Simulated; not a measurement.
Two isomers of C2H5FZn: A = `C[CH2][Zn][F]`, B = `[CH3][Zn][CH2]F`.

Calculated with an electronic-structure code (gas phase, PBE0-D4/def2-TZVP geometries, no zero-point term in ΔE). CCSD(T)/CBS adds triple-zeta CCSD(T) − MP2 to the extrapolated MP2 energy (def2 sets, frozen cores). Functionals use def2-TZVPP. B3LYP here is the variant with VWN-RPA as its local correlation; programs differ in this. Scalar relativity is left out up to krypton. Each species was taken in one conformer, which may not be the lowest.

A:

```xyz
9

C    -0.178    0.423   -1.058
C     0.556    0.182    0.258
Zn   -0.364   -0.951    1.518
F    -1.199   -1.984    2.668
H    -1.147    0.904   -0.906
H     0.404    1.073   -1.720
H    -0.361   -0.507   -1.602
H     1.535   -0.271    0.075
H     0.754    1.131    0.767
```

B:

```xyz
9

C    -0.0430    1.0312    1.6771
Zn   -0.0311   -0.0229    0.0501
C    -0.0001   -1.0713   -1.6198
F     0.7401   -0.3760   -2.5901
H     0.5349    1.9502    1.5496
H     0.3924    0.4730    2.5097
H    -1.0622    1.3110    1.9560
H    -0.9994   -1.2414   -2.0349
H     0.4683   -2.0538   -1.4976
```

**Question.** Which is lower in electronic energy at CCSD(T)/CBS, and by how much? (An estimate is asked.)

**Answer.** Computed: A, by 39.3 kcal/mol.

**Question.** Give E(B) − E(A) in kcal/mol with HF/def2-TZVPP, ωB97M-V, B2PLYP, B3LYP, CCSD(T)/def2-TZVPP, MP2/def2-TZVPP, PBE-D4. (An estimate is asked.)

**Answer.** The program gave: HF/def2-TZVPP 38.9, ωB97M-V 36.4, B2PLYP 37.8, B3LYP 36.3, CCSD(T)/def2-TZVPP 37.8, MP2/def2-TZVPP 39.7, PBE-D4 35.8. None reverses the order clearly.

Largest T1 diagnostic: 0.015.

From PBE to PBE0 (25 % exact exchange), in def2-TZVPP and without D4, E(B) − E(A) moves by +0.9 kcal/mol.

Wall-clock times of runs on species here (9 atoms): PBE-D4/def2-TZVPP single point (2 runs), 1.6 to 2.2 s each; PBE0-D4/def2-TZVPP single point (2 runs), 1.7 to 2.8 s each; wB97M-V/def2-TZVPP single point (2 runs), 6.5 to 10 s each; B97M-V/def2-TZVPP single point, 8.5 s; PBE0-D4/def2-TZVP relaxation (2 runs), 12 to 16 s each; PBE0-D4/def2-TZVP vibrational analysis, 99 s. They ran on 4 threads of Arm Neoverse V1 or Intel Xeon 6975P-C. The hosts were shared with other jobs. The program was a development build.
